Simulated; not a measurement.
**Molecular dynamics of AlBH5NS**

The input (input.yaml):

```yaml
crystal:
  periodic: [false, false, false]
  atoms:
    - { symbol: B, position_ang: [-1.792409, 0.775682, 0.013574] }
    - { symbol: S, position_ang: [-1.193253, 0.417971, 1.657224] }
    - { symbol: Al, position_ang: [0.530866, -1.019989, 1.175485] }
    - { symbol: "N", position_ang: [1.331169, -0.496245, -0.479429] }
    - { symbol: H, position_ang: [-2.724123, 1.524696, -0.082703] }
    - { symbol: H, position_ang: [-1.298819, 0.296205, -0.973945] }
    - { symbol: H, position_ang: [2.185026, -0.687697, 0.75561] }
    - { symbol: H, position_ang: [1.817339, -1.214959, -1.027726] }
    - { symbol: H, position_ang: [1.232606, 0.358037, -1.055189] }
basis:
  gaussian: { orbitals: def2-mTZVP }
hamiltonian:
  xc: pbe
md:
  timestep: 0.5
  n_steps: 200
  ensemble: nve
  temperature: 300.0
  initial_velocities: maxwell_boltzmann
  seed: 2811
```

Command:

```bash
$ dft run input.yaml --threads 2 --pin off --max-ram 3072MiB --backend cpu --events-out ev --progress --plain --runs-dir out
```

It starts at the highest image of a converged band. Of that band: The profile has 2 maxima (images 3, 6) with wells between them (image 4): this band takes more than one step, which may be the mechanism or a detour left from its start path. Neighbouring images differ by up to 1.7 eV, so the band resolves the path poorly. A vibrational analysis at the climbing image gives one clearly imaginary mode, 1283i cm⁻¹: a first-order saddle point.

Output, in part (one step line in 7, the closing report, with atoms numbered from 0):

```
md step     0: t =     0.00 fs  T =   300.0 K  F+E_penalty+E_count = -19668.96193502 eV  E_kin = 0.271446 eV  conserved = -19668.69048903 eV  (30 SCF iters)
md step     7: t =     3.50 fs  T =   222.4 K  F+E_penalty+E_count = -19668.89033610 eV  E_kin = 0.201257 eV  conserved = -19668.68907941 eV  (34 SCF iters)
md step    14: t =     7.00 fs  T =   397.6 K  F+E_penalty+E_count = -19669.04923398 eV  E_kin = 0.359779 eV  conserved = -19668.68945524 eV  (34 SCF iters)
md step    21: t =    10.50 fs  T =   786.4 K  F+E_penalty+E_count = -19669.40071153 eV  E_kin = 0.711528 eV  conserved = -19668.68918343 eV  (33 SCF iters)
md step    28: t =    14.00 fs  T =  1604.8 K  F+E_penalty+E_count = -19670.14284161 eV  E_kin = 1.452070 eV  conserved = -19668.69077112 eV  (32 SCF iters)
md step    35: t =    17.50 fs  T =  2223.0 K  F+E_penalty+E_count = -19670.70245978 eV  E_kin = 2.011441 eV  conserved = -19668.69101833 eV  (32 SCF iters)
md step    42: t =    21.00 fs  T =  2279.2 K  F+E_penalty+E_count = -19670.75275870 eV  E_kin = 2.062228 eV  conserved = -19668.69053102 eV  (32 SCF iters)
md step    49: t =    24.50 fs  T =  1981.2 K  F+E_penalty+E_count = -19670.48289795 eV  E_kin = 1.792631 eV  conserved = -19668.69026704 eV  (31 SCF iters)
md step    56: t =    28.00 fs  T =  1782.6 K  F+E_penalty+E_count = -19670.30316476 eV  E_kin = 1.612944 eV  conserved = -19668.69022031 eV  (31 SCF iters)
md step    63: t =    31.50 fs  T =  1791.0 K  F+E_penalty+E_count = -19670.31152498 eV  E_kin = 1.620538 eV  conserved = -19668.69098680 eV  (31 SCF iters)
md step    70: t =    35.00 fs  T =  1428.4 K  F+E_penalty+E_count = -19669.98263415 eV  E_kin = 1.292482 eV  conserved = -19668.69015185 eV  (32 SCF iters)
md step    77: t =    38.50 fs  T =  1004.9 K  F+E_penalty+E_count = -19669.59881206 eV  E_kin = 0.909210 eV  conserved = -19668.68960250 eV  (32 SCF iters)
md step    84: t =    42.00 fs  T =   905.6 K  F+E_penalty+E_count = -19669.50947685 eV  E_kin = 0.819442 eV  conserved = -19668.69003484 eV  (32 SCF iters)
md step    91: t =    45.50 fs  T =   837.6 K  F+E_penalty+E_count = -19669.44809352 eV  E_kin = 0.757855 eV  conserved = -19668.69023812 eV  (33 SCF iters)
md step    98: t =    49.00 fs  T =   817.1 K  F+E_penalty+E_count = -19669.42855970 eV  E_kin = 0.739360 eV  conserved = -19668.68919957 eV  (33 SCF iters)
md step   105: t =    52.50 fs  T =  1266.2 K  F+E_penalty+E_count = -19669.83646435 eV  E_kin = 1.145667 eV  conserved = -19668.69079780 eV  (32 SCF iters)
md step   112: t =    56.00 fs  T =  1519.9 K  F+E_penalty+E_count = -19670.06486444 eV  E_kin = 1.375219 eV  conserved = -19668.68964590 eV  (31 SCF iters)
md step   119: t =    59.50 fs  T =  1851.5 K  F+E_penalty+E_count = -19670.36553117 eV  E_kin = 1.675262 eV  conserved = -19668.69026938 eV  (31 SCF iters)
md step   126: t =    63.00 fs  T =  1952.0 K  F+E_penalty+E_count = -19670.45665415 eV  E_kin = 1.766178 eV  conserved = -19668.69047591 eV  (31 SCF iters)
md step   133: t =    66.50 fs  T =  1776.5 K  F+E_penalty+E_count = -19670.29802924 eV  E_kin = 1.607431 eV  conserved = -19668.69059803 eV  (31 SCF iters)
md step   140: t =    70.00 fs  T =  1620.2 K  F+E_penalty+E_count = -19670.15589102 eV  E_kin = 1.465959 eV  conserved = -19668.68993234 eV  (31 SCF iters)
md step   147: t =    73.50 fs  T =  1694.5 K  F+E_penalty+E_count = -19670.22357522 eV  E_kin = 1.533218 eV  conserved = -19668.69035747 eV  (30 SCF iters)
md step   154: t =    77.00 fs  T =  1549.1 K  F+E_penalty+E_count = -19670.09290454 eV  E_kin = 1.401633 eV  conserved = -19668.69127193 eV  (32 SCF iters)
md step   161: t =    80.50 fs  T =   859.5 K  F+E_penalty+E_count = -19669.46695281 eV  E_kin = 0.777673 eV  conserved = -19668.68928018 eV  (31 SCF iters)
md step   168: t =    84.00 fs  T =   722.8 K  F+E_penalty+E_count = -19669.34395730 eV  E_kin = 0.654000 eV  conserved = -19668.68995726 eV  (32 SCF iters)
md step   175: t =    87.50 fs  T =   900.3 K  F+E_penalty+E_count = -19669.50439070 eV  E_kin = 0.814635 eV  conserved = -19668.68975559 eV  (33 SCF iters)
md step   182: t =    91.00 fs  T =  1261.0 K  F+E_penalty+E_count = -19669.83106779 eV  E_kin = 1.140936 eV  conserved = -19668.69013212 eV  (33 SCF iters)
md step   189: t =    94.50 fs  T =  1694.6 K  F+E_penalty+E_count = -19670.22362185 eV  E_kin = 1.533272 eV  conserved = -19668.69035015 eV  (33 SCF iters)
md step   196: t =    98.00 fs  T =  1924.6 K  F+E_penalty+E_count = -19670.43181296 eV  E_kin = 1.741396 eV  conserved = -19668.69041670 eV  (31 SCF iters)
md step   200: t =   100.00 fs  T =  1922.0 K  F+E_penalty+E_count = -19670.42948167 eV  E_kin = 1.739082 eV  conserved = -19668.69039968 eV  (31 SCF iters)
Total energy: -19670.42952827 eV, -722.8749520679 hartree
Atom 0 at    -2.004650     0.970434     0.219163 Å, force     0.269314     0.039118    -0.903244 eV/Å
Atom 1 at    -1.269404     0.378886     1.725589 Å, force     1.082224    -1.043424    -0.105720 eV/Å
Atom 2 at     0.604404    -0.868548     1.005406 Å, force     0.919929     1.341916    -0.163770 eV/Å
Atom 3 at     1.540340    -0.757433    -0.598773 Å, force    -1.123915    -1.409186    -0.066801 eV/Å
Atom 4 at    -2.512335     2.046234     0.413549 Å, force    -0.329679    -0.230976    -0.352045 eV/Å
Atom 5 at    -1.914484     0.415067    -0.899123 Å, force    -0.102716     0.503371     0.969525 eV/Å
Atom 6 at     1.988583    -0.914137     1.846854 Å, force    -0.617339    -0.214453     0.751050 eV/Å
Atom 7 at     2.379154    -1.353604    -0.493231 Å, force    -0.004730     0.390575     0.273230 eV/Å
Atom 8 at     1.094207    -1.186969    -1.420196 Å, force    -0.093088     0.623059    -0.402224 eV/Å
Dipole moment:     0.009087    -0.598742    -0.218742 e Å
```

All steps were run. The conserved energy stayed within 0.2 meV per atom of its start (net change 0.0099 meV per atom), so the integration is sound. The system heated up, since it started high on the potential surface and ran downhill. A run of 0.1 ps of so small a system gives no equilibrium averages. The orbitals stay closed-shell, which can raise the energy where a bond breaks towards radicals; this wasn't checked here.

The step under study would form N4–H7 and break Al3–H7. These pairs go: N4–H7 1.51 → 2.49 Å, Al3–H7 1.74 → 1.62 Å. In the last frame they stand as before the step (other bonds may differ from the relaxed reactants and products). These pairs come and go: their bonding changes 4 times, last at 73 of 100 fs, so the outcome isn't settled. It ends as one piece, AlBH5NS. Pairs count as bonded within 1.25 times the sum of covalent radii (0.12 Å more for H–H).

Last frame:

```xyz
9
Properties=species:S:1:pos:R:3
B -2.005 0.970 0.219
S -1.269 0.379 1.726
Al 0.604 -0.869 1.005
N 1.540 -0.757 -0.599
H -2.512 2.046 0.413
H -1.915 0.415 -0.899
H 1.989 -0.914 1.847
H 2.379 -1.354 -0.493
H 1.094 -1.187 -1.420
```

Time of the run: 5.3 min on 2 threads of Arm Neoverse V1, on a shared host, peak memory 0.13 GiB.
